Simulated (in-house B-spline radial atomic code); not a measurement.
Configurations of the fermium ion Fm⁸⁺, with energies counted from [Rn] (5f5/2)6. Method: Dirac-Hartree-Fock, average of each configuration as written, Fermi nucleus of rms radius 5.88517 fm. Calculated with a B-spline radial code for spherical atoms. Energies include first-order Breit, QED and recoil terms.

Occupations are held fixed; configurations that lie above the ionisation limit could autoionise.

```csv
configuration,E - E(ref) (eV),highest orbital,its <r> (bohr)
[Rn] (5f7/2)6,16.521,6p3/2,1.405
[Rn] (5f5/2)1 (5f7/2)4 (9p1/2)1,120.97,9p1/2,5.719
[Xe] 4f14 5d10 (5f5/2)4 (5f7/2)2 6s2 (6p1/2)1 (6p3/2)4 10s1,141.42,10s1/2,7.459
[Xe] 4f14 (5d3/2)4 (5d5/2)5 (5f5/2)3 (5f7/2)4 6s2 6p6,153.13,6p3/2,1.404
[Xe] 4f14 (5d3/2)3 (5d5/2)6 (5f5/2)1 (5f7/2)5 6s2 6p6 (7g9/2)1,282.01,7g9/2,6.017
[Xe] (4f5/2)5 (4f7/2)8 5d10 (5f7/2)6 6s2 6p6 (9p1/2)1,724.87,9p1/2,5.701
```

(1) Order these further configurations by energy, lowest first.
A. [Xe] 4f14 (5d3/2)4 (5d5/2)5 (5f5/2)3 (5f7/2)3 6s2 6p6 10s1
B. [Rn] (5f5/2)4 (5f7/2)2
C. [Rn] (5f7/2)5 (10p1/2)1
D. [Xe] 4f14 (5d3/2)3 (5d5/2)6 (5f5/2)6 (5g9/2)1 6s2 6p6
E. [Rn] (5f5/2)2 (5f7/2)3 9s1

(2) How far above the reference does [Rn] (5f5/2)2 (5f7/2)4 lie?

Answers

(1) B (8.5391 eV), E (116.3 eV), C (130.9 eV), D (252.2 eV), A (265.12 eV).

(2) 14.049 eV; its least bound orbital is 6p3/2 with <r> = 1.407 bohr.

Time and hardware: 13 timed runs behind this took 2.3 to 3.1 s of wall time each (median 2.6 s), on one thread (processor not recorded).
